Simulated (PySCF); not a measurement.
Magnetic shielding above rings: a mixed set.

Definitions: NICS(0) = −σiso at the ring centroid; NICS(1) = −σiso and NICS(1)zz = −σzz at ±1 Å along the ring normal z. Level: GIAO PBE0/pcSseg-1 (PySCF, non-relativistic, gas phase) on the GFN2-xTB geometries, one conformer each. Atom numbers follow the mapped SMILES.

Question: Order these rings by mean NICS(1)zz, lowest (most negative) first (ppm).
A. ring C5–C6–C7–C8–C9–C12 in `[N:1]#[C:2]/[CH:3]=[CH:4]\[c:5]1[cH:6][cH:7][cH:8][c:9]([C:10]#[N:11])[cH:12]1`
B. ring C6–C7–C8–C9–S10 in `[Cl:1]/[CH:2]=[CH:3]/[CH2:4][SiH2:5][c:6]1[cH:7][cH:8][cH:9][s:10]1`
C. ring C3–C6–C7–C12 in `[CH:1]#[C:2][C@@:3]12[CH:4]=[CH:5][C@@H:6]1[C:7]([C:8]([F:9])([F:10])[F:11])=[CH:12]2`
D. ring Si3–C4–C5–C8 in `[CH3:1][O:2][Si@H:3]1[CH2:4][C:5]([CH2:6][F:7])=[C:8]1[F:9]`
E. ring C2–C3–Si4–O5–Si6–O8 in `[CH3:1][C@@H:2]1[CH2:3][SiH2:4][O:5][Si@@H:6]([PH2:7])[O:8]1`
F. ring C2–N3–C4–N6–N7–C8 in `[CH3:1][c:2]1[n:3][c:4]([Cl:5])[n:6][n:7][c:8]1[C:9]#[N:10]`

Answer: B (-29.4), A (-26.1), F (-23.0), C (-1.4), D (-0.2), E (3.4).

```
                            SMILES                                                        ring  NICS(0)  NICS(1)  NICS(1)zz  HOMA  rms pucker (Å)  ring atoms with four or more neighbours
             Cl/C=C/C[SiH2]c1cccs1           5-membered ring with S; formal bonds all aromatic    -12.5    -11.7      -29.4  0.80            0.00                                        0
             N#C/C=C\c1cccc(C#N)c1            6-membered carbocycle; formal bonds all aromatic     -8.3    -10.9      -26.1  0.99            0.00                                        0
                  Cc1nc(Cl)nnc1C#N         6-membered ring with 3 N; formal bonds all aromatic     -4.4    -10.3      -23.0  0.94            0.00                                        0
C#C[C@@]12C=C[C@@H]1C(C(F)(F)F)=C2      4-membered carbocycle; formal bonds 1 double, 3 single     -3.7     -2.2       -1.4     –            0.00                                        2
               CO[Si@H]1CC(CF)=C1F    4-membered ring with Si; formal bonds 1 double, 3 single     -8.3     -3.8       -0.2     –            0.02                                        2
      C[C@@H]1C[SiH2]O[Si@@H](P)O1  6-membered ring with 2 O and 2 Si; formal bonds all single     -1.5     -0.8        3.4     –            0.24                                        4
```

NICS(0) gives another order. The isotropic NICS(1) gives another order. HOMA uses Krygowski's 1993 parameters; it is left out where a ring has a four-coordinate atom, a triple bond, no multiple bond or a kind of bond without parameters. NICS(1) and NICS(1)zz are means over the two faces.

Cost: 6 timed runs behind this (PBE0/pcSseg-1 NMR shielding; inputs of 13 to 19 atoms) needed 27 s to 3.2 min of wall time each (median 66 s), on one thread of various Arm Neoverse and Intel Xeon processors (where recorded). Some hosts were shared with other jobs, which can slow a run.
